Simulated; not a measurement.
Isomers of C$_{12}$H$_{24}$Br$_{3}$O$_{3}$Sc (singlet), relaxed with r2SCAN-D4/def2-SVP; total energies from the program at ωB97M-V/def2-TZVP.

```csv
isomer,description,energy (Eh)
A,mer-ScBr3(THF)3 (C12H24Br3O3Sc),-9180.37000
B,fac-ScBr3(THF)3 (C12H24Br3O3Sc),-9180.36547
```

Single mean-field runs in def2-TZVP are fitted with def2-universal-jkfit.

Q: Work out the relative energies (1 Eh = 2625.5 kJ/mol) and the Boltzmann populations at 500 K from electronic energies alone (R = 8.314 J/mol/K).

A: ΔE: A 0.0, B 11.9 kJ/mol. RT = 4.16 kJ/mol. Factors exp(−ΔE/RT): A 1, B 0.0572; sum 1.057. Populations: A 94.6 %, B 5.4 %. Zero-point energy, vibrational entropy and symmetry numbers are left out and can shift these; an error of 4 kJ/mol changes a ratio by a factor of 2.6. Over the other density-functional and correlated levels in def2 sets, the gap between A and B ranges from 8 to 15 kJ/mol.

Of two timed runs behind this (wB97M-V/def2-TZVP single point; inputs of 43 atoms), the shorter needed 8.1 s of wall time and the longer 9.1 s, on one NVIDIA H100 GPU, with 4 threads of AMD EPYC 7R13. The hosts and some GPUs were shared, so the times are rough. The program was a development build.
